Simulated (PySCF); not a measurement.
## Two-component Hartree-Fock for At⁴⁷⁺ (astatine, charge +47)

Start: [Kr] 4d2; 4d3/2 filled at m_j = +1/2, +3/2. Calculated with PySCF 2.14 in an even-tempered Gaussian basis (16 s from 6.6 bohr⁻², ratio 2.8; 14 p from 8.5 bohr⁻², ratio 2.8; 9 d from 8.5 bohr⁻², ratio 2.8; 3 f from 31 bohr⁻², ratio 3): generalised Hartree-Fock with the X2C-1e Hamiltonian and a Gaussian nucleus; one run each with spin-orbit coupling (SO) switched off, then screened by Boettger's factors.

```tsv
spinor shell	electrons	ε, spin-free (eV)	ε, screened SO (eV)	weight of nominal j (screened SO)	rms radius, screened SO (bohr)
1s1/2	2	-98657.8	-98607.2	1.000	0.0172
2s1/2	2	-19986.7	-19969.2	1.000	0.0694
2p1/2	2	-17381.0	-19274.9	1.000	0.0585
2p3/2	4	-17381.0	-16664.5	1.000	0.0672
3s1/2	2	-6659.9	-6653.1	1.000	0.175
3p1/2	2	-5902.7	-6345.3	1.000	0.167
3p3/2	4	-5902.7	-5729.0	1.000	0.183
3d3/2	4	-5169.7	-5246.2	1.000	0.159
3d5/2	6	-5169.7	-5112.4	1.000	0.164
4s1/2	2	-3038.2	-3035.6	1.000	0.368
4p1/2	2	-2758.4	-2906.5	1.000	0.362
4d3/2	2	-2491.0	-2512.7	0.999	0.370
```

Q: Where does 4p3/2 lie, and what is the 4p spin-orbit splitting (screened SO)?

A: At -2699.1 eV, 207.32 eV above 4p1/2.

```csv
quantity,spin-free,screened SO
E (hartree),-21307.73038,-21358.34064
M_J,2,2
⟨J²⟩,8.001,6.007
⟨L²⟩,12.001,10.190
⟨S²⟩,2.000,1.627
```

Each row is a mean over spinors that exchange with the open shell spreads, by up to 20.417 eV (4p1/2).

Breit and QED terms are absent; they matter most for the inner s and p1/2 levels.

Densities and radii are taken from the X2C orbitals without a picture-change correction, which distorts them close to the nucleus.

Without spin-orbit coupling the j labels of p, d and f shells carry no meaning; the spin-free column gives the mean over the occupied spinors of each nl shell, and its ⟨J²⟩ belongs to a mixture of degenerate components.

Time and hardware: of two timed runs behind this, the shorter took 5.8 s of wall time and the longer 17 s, on one thread of Intel Xeon Platinum 8375C. The hosts were shared with other jobs, which can slow a run. Work shared with other runs, such as the integrals, isn't counted.
